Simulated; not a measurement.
A set of 12 reactions (ligand exchange), with CCSD(T)/CBS values in kJ/mol:

```json
{"reaction": "`F[SiH](Cl)[SiH2][SiH3]` + `[OH][Mg][O][SiH3]` → `[SiH3][O][Mg][O][SiH3]` + `F[SiH]([SiH3])Cl`", "ΔE": "-116.1"}
{"reaction": "`BB(C)C` + `CNBN` → `BNBNC` + `CBC`", "ΔE": "-135.5"}
{"reaction": "`[AlH2][CH]1N[SiH2]1` + `N=C[SeH]` → `[AlH2]/[N]=C\\[SeH]` + `C1N[SiH2]1`", "ΔE": "-85.3"}
{"reaction": "`[SiH3]C1=CN1[SiH3]` + `CS[Si]O` → `CS[Si]O[SiH3]` + `[SiH3]C1=CN1`", "ΔE": "-66.4"}
{"reaction": "`F[SiH]([AlH2])[GeH3]` + `CN[SiH2]O` → `C[N]([GeH3])[SiH2]O` + `F[SiH2][AlH2]`", "ΔE": "8.2"}
{"reaction": "`[SiH3]N[SiH2][SeH]` + H₂Se → `[SeH][SiH2][SeH]` + `N[SiH3]`", "ΔE": "0.5"}
{"reaction": "`O[SiH](F)S[SiH2]Cl` + `C[SiH2]N` → `C[SiH2]N[SiH2]Cl` + `O[SiH](F)S`", "ΔE": "-10.2"}
{"reaction": "`CB[SiH](C)F` + `OC=[Se]` → `CBOC=[Se]` + `C[SiH2]F`", "ΔE": "-155.3"}
{"reaction": "`BC1[SiH2][SiH2]1` + `C=C([SiH3])S` → `BSC(=C)[SiH3]` + `C1[SiH2][SiH2]1`", "ΔE": "-48.0"}
{"reaction": "`[NH2][SnH2][SiH2]O` + `CC(O)=S` → `CC(=S)O[SiH2]O` + `[NH2][SnH3]`", "ΔE": "-45.2"}
{"reaction": "`B[SiH2][SiH2]Cl` + `CC(N)F` → `BNC(C)F` + `[SiH3][SiH2]Cl`", "ΔE": "-162.2"}
{"reaction": "`[NH2][Al]([OH])[CH2][SiH3]` + `[OH][Cd][OH]` → `[OH][Cd][O][SiH3]` + `[CH3][Al]([NH2])[OH]`", "ΔE": "-95.7"}
```

Gas-phase electronic energies from the program, PBE0-D4/def2-TZVP geometries. CCSD(T)/CBS is the MP2 limit (def2-TZVPP, def2-QZVPP) plus CCSD(T) − MP2 in def2-TZVPP, frozen cores. This one scheme is used for every species. DFT in def2-TZVPP. B3LYP here is the variant with VWN-RPA as its local correlation; programs differ in this. Elements past krypton have def2 core potentials. For Cd, Ge, Mg, Se, Sn outer-core shells are correlated without core-valence functions, which leaves a few kJ/mol of doubt a bond. Scalar relativity is left out up to krypton. One conformer a species, not always the lowest. Close contacts that the SMILES don't draw, and that count in the energies: Cl···B 2.28 Å in `B[SiH2][SiH2]Cl`.

Give the mean, mean absolute and largest difference (level minus CCSD(T)/CBS, kJ/mol) for: r2SCAN-D4, B3LYP-D4, ωB97X-V, PBE, r2SCAN, PBE0, B3LYP, HF/def2-TZVPP, SCS-MP2/def2-TZVPP, CCSD/def2-TZVPP, CCSD(T)/def2-TZVPP, HF/def2-QZVPP, MP2/def2-QZVPP, CCSD/CBS(def2). (Best estimate.)

The calculation gave: 
| level | mean | mean absolute | largest |
| --- | --- | --- | --- |
| r2SCAN-D4 | 3.8 | 5.7 | 10.9 |
| B3LYP-D4 | -0.4 | 3.4 | -11.7 |
| ωB97X-V | 0.9 | 2.5 | 6.6 |
| PBE | 11.2 | 13.9 | 27.6 |
| r2SCAN | 3.6 | 5.8 | 12.0 |
| PBE0 | 7.3 | 9.4 | 19.2 |
| B3LYP | -1.7 | 5.3 | -14.2 |
| HF/def2-TZVPP | -15.5 | 16.6 | -41.2 |
| SCS-MP2/def2-TZVPP | -6.2 | 6.9 | -13.6 |
| CCSD/def2-TZVPP | -3.6 | 4.4 | -10.8 |
| CCSD(T)/def2-TZVPP | -1.8 | 2.8 | -6.2 |
| HF/def2-QZVPP | -16.2 | 17.5 | -42.5 |
| MP2/def2-QZVPP | -2.5 | 3.7 | -7.8 |
| CCSD/CBS(def2) | -1.7 | 2.5 | -6.0 |

The largest T1 diagnostic in the set is 0.017, for `[OH][Cd][OH]` (customary mark 0.02).

CCSD(T)/CBS is a level of theory with its own doubt, and the functionals carry their triple-zeta basis error, so these figures describe this set and don't rank the functionals.

Wall-clock times of runs on species here (3 to 14 atoms): PBE0-D4/def2-TZVPP single point (48 runs), 0.5 to 6 s each on 2 to 4 threads, plus one NVIDIA H100 GPU for 3 of the runs; r2SCAN-D4/def2-TZVPP single point (48 runs), 0.9 to 9 s each on 2 to 4 threads, plus one NVIDIA H100 GPU for 3 of the runs; wB97X-V/def2-TZVPP single point (48 runs), 1.2 to 14 s each on 2 to 4 threads, plus one NVIDIA H100 GPU for 3 of the runs; PBE0-D4/def2-TZVP relaxation (48 runs), 3.7 to 83 s each on 2 to 4 threads, plus one NVIDIA H100 GPU for 3 of the runs; CCSD(T)/def2-QZVPP single point (3 runs), 7.5 to 49 s each on 2 to 4 threads, plus one NVIDIA H100 GPU for one of the runs; PBE0-D4/def2-TZVP vibrational analysis (37 runs), 4.5 s to 4.1 min each on 2 to 4 threads. They ran on various AMD EPYC, Arm Neoverse and Intel Xeon processors (where recorded). Some hosts and some GPUs were shared, and the program was a development build.
